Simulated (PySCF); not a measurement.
Someone meant to run PBE0/def2-SVP, IEF-PCM(water) (PySCF) on In (SMILES [In+]), charge +1, singlet (core potentials on In).

PySCF was given this input:
```python
from pyscf import gto, scf, dft, solvent

mol = gto.Mole()
mol.atom = '''
    In    0.00000000    0.00000000    0.00000000
'''
mol.basis = 'def2-svp'
mol.ecp = {'In': 'def2-svp'}
mol.charge = 1
mol.verbose = 4
mol.build()

mf = dft.RKS(mol)
mf.xc = 'pbe0'
mf.PCM()
mf.kernel()
```

The log (banner, timings and long lists left out):

```
PySCF version 2.14.0

[INPUT] verbose = 4
[INPUT] num. atoms = 1
[INPUT] num. electrons = 20
[INPUT] charge = 1
[INPUT] spin (= nelec alpha-beta = 2S) = 0
[INPUT] symmetry False subgroup None
[INPUT] Mole.unit = angstrom
[INPUT] Symbol           X                Y                Z      unit          X                Y                Z       unit  Magmom
[INPUT]  1 In     0.000000000000   0.000000000000   0.000000000000 AA    0.000000000000   0.000000000000   0.000000000000 Bohr   0.0

nuclear repulsion = 0
number of shells = 10
number of NR pGTOs = 61
number of NR cGTOs = 26
basis = def2-svp
ecp = {'In': 'def2-svp'}

******** <class 'pyscf.dft.rks.RKS'> ********
method = RKS
initial guess = minao
damping factor = 0
level_shift factor = 0
DIIS = <class 'pyscf.scf.diis.CDIIS'>
diis_start_cycle = 1
diis_space = 8
diis_damp = 0
SCF conv_tol = 1e-09
SCF conv_tol_grad = None
SCF max_cycles = 50
direct_scf = True
direct_scf_tol = 1e-13
XC library pyscf.dft.libxc version 7.1.2
    S. Lehtola, C. Steigemann, M. J. T. Oliveira, and M. A. L. Marques,  SoftwareX 7, 1–5 (2018)
XC functionals = pbe0
    C. Adamo and V. Barone,  J. Chem. Phys. 110, 6158 (1999)
    M. Ernzerhof and G. E. Scuseria,  J. Chem. Phys. 110, 5029 (1999)
radial grids:
    Treutler-Ahlrichs [JCP 102, 346 (1995); DOI:10.1063/1.469408] (M4) radial grids

becke partition: Becke, JCP 88, 2547 (1988); DOI:10.1063/1.454033
pruning grids: <function nwchem_prune>
grids dens level: 3
symmetrized grids: False
atomic radii adjust function: <function treutler_atomic_radii_adjust>
small_rho_cutoff = 0
Set gradient conv threshold to 3.16228e-05
Initial guess from minao.
tot grids = 21880
init E= -169.197927266839
  HOMO = -0.951580081588125  LUMO = -0.563563043526823  gap/eV = 10.55848
cycle= 1 E= -189.594637481476  delta_E= -20.4  |g|= 1.35  |ddm|=   12
  HOMO = -0.493607030654351  LUMO = -0.226367468836184  gap/eV = 7.27196
cycle= 2 E= -189.804323526011  delta_E= -0.21  |g|= 0.786  |ddm|= 3.09
  HOMO = -0.586070115453976  LUMO = -0.283358154039354  gap/eV = 8.23721
cycle= 3 E= -189.902949862928  delta_E= -0.0986  |g|= 0.0408  |ddm|= 0.913
  HOMO = -0.578750566003698  LUMO = -0.279074862694337  gap/eV = 8.15459
cycle= 4 E= -189.903336757446  delta_E= -0.000387  |g|= 0.00207  |ddm|= 0.104
  HOMO = -0.579696328360041  LUMO = -0.279926739970746  gap/eV = 8.15715
cycle= 5 E= -189.90333772009  delta_E= -9.63e-07  |g|= 8.19e-05  |ddm|= 0.00274
  HOMO = -0.579721406598439  LUMO = -0.279953178581742  gap/eV = 8.15711
cycle= 6 E= -189.903337720376  delta_E= -2.86e-10  |g|= 2.07e-06  |ddm|= 7.84e-05
  HOMO = -0.579720981516472  LUMO = -0.279952784611772  gap/eV = 8.15711
Extra cycle  E= -189.903337720376  delta_E= -1.14e-13  |g|= 2.68e-08  |ddm|= 7.88e-07
converged SCF energy = -189.903337720376
```

**Question.** Find the mistake and give the fix.

**Answer.** mf.PCM() returns a new object, which wasn't kept. The run ends without an error, but with the wrong result: -189.90334 Eh against -190.01811 Eh for the correct input (72.0 kcal/mol). Mend: mf = mf.PCM().
```diff
 mf.xc = 'pbe0'
-mf.PCM()
+mf = mf.PCM()
+mf.with_solvent.method = 'IEF-PCM'
+mf.with_solvent.eps = 78.3553
 mf.kernel()
```
